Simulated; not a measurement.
Starting geometry of a relaxation: [Si(Me)2]+ (intended: bonds 6 C–H, 2 C–Si), torsions set: C2-Si1-C6-H7 = -60 deg, C6-Si1-C2-H3 = 60 deg.

```xyz
9

Si     0.0066    -0.0018     1.2692
C      0.6074     1.3443     0.0247
H     -0.2172     1.6666    -0.6103
H      1.4200     1.0205    -0.6278
H      0.9486     2.2283     0.5622
C     -0.5961    -1.3581     0.0410
H     -1.3913    -0.9713    -0.5980
H     -0.9866    -2.2385     0.5531
H      0.2087    -1.6897    -0.6139
```
Charge +1, spin multiplicity 2.

Describe the outcome of relaxing it with PBE0/def2-TZVP, unrestricted as run.

After 7 energy evaluations the energy has fallen by 49.4 kJ/mol and the intended bonds are there. The end point (C2v): first-order saddle, 43i cm⁻¹. The set torsions now read -59, 59°. The lowest imaginary mode moves mainly H3, H4, H9, H7, H5. The symmetry of the start probably held the run here.
A push along the imaginary mode changes the energy by only -0.07 kJ/mol: the bonds are those of the previous point (now against before: another conformation, C–Si–C–H torsions 42/74/166° against 58/59/180°). The end point (C2): minimum. The set torsions now read -74, 42°.

Final geometry:
```xyz
9

Si     0.0011    -0.0001     0.9372
C      0.6555     1.4549     0.0354
H     -0.0077     1.6833    -0.8081
H      1.6352     1.1616    -0.3713
H      0.7861     2.3305     0.6719
C     -0.6555    -1.4550     0.0369
H     -1.6359    -1.1613    -0.3681
H     -0.7852    -2.3304     0.6738
H      0.0060    -1.6837    -0.8077
```

At the end point <S²> = 0.75. Bonds are judged by distance (1.2 times the sum of covalent radii, 1.32 for bridging hydrogen, 1.5 where pieces are held stiffly; atoms across a flat four-ring of two O, N, S or halogen bridges, and doubly bridged s-block atoms, are not joined).
